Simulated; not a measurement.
Reactions of H8N2O2Si2 (`N[SiH2][Si](N)(O)O`).

Gas-phase electronic energies from the program, PBE0-D4/def2-TZVP geometries. CCSD(T)/CBS adds triple-zeta CCSD(T) − MP2 to the extrapolated MP2 energy (def2 sets, frozen cores). This one scheme is used for every species, atoms too. Open shells (•) are unrestricted, without spin–orbit coupling. Spin–orbit coupling would lower the free atoms: a little for O, Si. def2 core potentials past Kr. Bonds to Sb are less sure, by a few kJ/mol each and by 10 to 20 or more in all where they break to atoms, as the def2 sets lack core-valence functions. One conformer a species, not always the lowest.

| reaction | MP2/CBS(def2) (kJ/mol) | CCSD(T)/CBS(def2) (kJ/mol) |
| --- | --- | --- |
| `N[SiH2][Si](N)(O)O` → `N[Si](N)(O)O` + `[SiH2]` | 207 | 192 |
| `N[SiH2][Si](N)(O)O` + H₂S → `N[SiH2]S` + `N[SiH](O)O` | -89 | -80 |
| `N[SiH2][Si](N)(O)O` + `[OH][SbH2]` → `N[SiH2][SbH][OH]` + `N[SiH](O)O` | -52 | -43 |
| `N[SiH2][Si](N)(O)O` + `O[SiH2][SiH3]` → `N[SiH2]O[SiH2][SiH3]` + `N[SiH](O)O` | -155 | -148 |
| `N[SiH2][Si](N)(O)O` + H–F → `N[Si](O)(O)F` + `N[SiH3]` | -179 | -177 |
| `N[SiH2][Si](N)(O)O` → 8 H• + 2 N• + 2 O• + 2 Si• | 5159 | 5077 |
| `N[SiH2][Si](N)(O)O` + PH₃ → `N[SiH2]P` + `N[SiH](O)O` | -39 | -33 |
| `N[SiH2][Si](N)(O)O` + CH₃NH₂ → `CN[SiH2]N` + `N[SiH](O)O` | -87 | -79 |
| `N[SiH2][Si](N)(O)O` → `N[SiH2]N` + `O[Si]O` | 131 | 125 |

Largest T1 diagnostic: 0.015, for `O[Si]O`.

Wall times of runs on species here (2 to 14 atoms): PBE0-D4/def2-TZVP relaxation (19 runs), 0.6 to 58 s each on 2 to 4 threads, plus one NVIDIA H100 GPU for 2 of the runs; PBE0-D4/def2-TZVP vibrational analysis (16 runs), 0.9 s to 2.1 min each on 2 to 4 threads. They ran on various AMD EPYC, Arm Neoverse and Intel Xeon processors (where recorded). Some hosts and some GPUs were shared with other jobs. The program was a development build.
